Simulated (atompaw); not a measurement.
## Logarithmic derivatives: N (Z = 7), PAW (atompaw)

N (Z = 7), PAW, made with atompaw 4.2.0.5 (PBE, non-relativistic). Core [He], reference 2s2 2p0 (charge +3). Waves: 2s (bound): rc 1.15 bohr; 2s channel at -4.3 Ry: rc 1.15 bohr; 2p (bound, empty): rc 1.70 bohr; 2p channel at -3.75 Ry: rc 1.70 bohr; 3d channel at 0.05 Ry: rc 1.70 bohr; 3d channel at 1.8 Ry: rc 1.70 bohr. Local part: troulliermartins scheme with l = 3 at -0.5 Ry, radius 1.15 bohr. Core correction: smooth core density matched at 0.95 bohr. Augmentation charge: besselshape compensation charge, radius 1.60 bohr; PAW radius 1.70 bohr; waves and projectors: custom polynom vanderbiltortho.

The phase is arctan(r·u′/u) with u = r·R(r), unwrapped; energies in Ry, scanned from -7 to 5 Ry. A pole is an energy at which the radial function vanishes at the test radius. The pseudo phase is shifted by a multiple of π to meet the all-electron one at the reference energy, and phase errors are pseudo minus all-electron; the curves can meet again beyond the range given. Levels narrower than the energy grid can be missing from the lists of poles.

Task: For each channel, where are the poles, and over which energies does the pseudopotential scatter like the atom?

Result:

```csv
channel,radius (bohr),reference energy (Ry),"poles, all-electron","poles, pseudo",unbroken range about the reference energy with phases within 0.05 rad,phase error 1 Ry above the reference energy (rad)
s,1.70,-5.00,-3.95,-3.95,the whole range,+0.000
p,1.70,-4.20,-3.38,-3.38,the whole range,+0.000
d,1.70,0.05,3.56,3.56,the whole range,+0.000
```

Phases in the p channel:

| E (Ry) | all-electron | pseudo |
| --- | --- | --- |
| -7.00 | 1.223 | 1.223 |
| -6.76 | 1.204 | 1.204 |
| -6.52 | 1.181 | 1.181 |
| -6.28 | 1.152 | 1.152 |
| -6.04 | 1.115 | 1.115 |
| -5.80 | 1.066 | 1.066 |
| -5.56 | 0.997 | 0.997 |
| -5.32 | 0.891 | 0.891 |
| -5.08 | 0.712 | 0.712 |
| -4.84 | 0.377 | 0.377 |
| -4.60 | -0.216 | -0.216 |
| -4.36 | -0.830 | -0.830 |
| -4.12 | -1.186 | -1.186 |
| -3.88 | -1.377 | -1.377 |
| -3.64 | -1.490 | -1.490 |
| -3.40 | -1.566 | -1.566 |
| -3.16 | -1.622 | -1.622 |
| -2.92 | -1.666 | -1.666 |
| -2.68 | -1.702 | -1.702 |
| -2.44 | -1.735 | -1.735 |
| -2.20 | -1.765 | -1.765 |
| -1.96 | -1.793 | -1.793 |
| -1.72 | -1.822 | -1.822 |
| -1.48 | -1.851 | -1.851 |
| -1.24 | -1.882 | -1.882 |
| -1.00 | -1.916 | -1.915 |
| -0.76 | -1.953 | -1.952 |
| -0.52 | -1.995 | -1.994 |
| -0.28 | -2.045 | -2.043 |
| -0.04 | -2.104 | -2.101 |
| 0.20 | -2.176 | -2.172 |
| 0.44 | -2.267 | -2.261 |
| 0.68 | -2.382 | -2.373 |
| 0.92 | -2.532 | -2.518 |
| 1.16 | -2.725 | -2.704 |
| 1.40 | -2.963 | -2.933 |
| 1.64 | -3.231 | -3.194 |
| 1.88 | -3.496 | -3.457 |
| 2.12 | -3.727 | -3.690 |
| 2.36 | -3.913 | -3.879 |
| 2.60 | -4.056 | -4.027 |
| 2.84 | -4.166 | -4.141 |
| 3.08 | -4.252 | -4.229 |
| 3.32 | -4.320 | -4.300 |
| 3.56 | -4.375 | -4.357 |
| 3.80 | -4.420 | -4.403 |
| 4.04 | -4.458 | -4.442 |
| 4.28 | -4.491 | -4.475 |
| 4.52 | -4.518 | -4.504 |
| 4.76 | -4.543 | -4.528 |
| 5.00 | -4.564 | -4.550 |

Time and hardware: the atompaw run behind this took 0.58 s of wall time on one thread (processor not recorded).
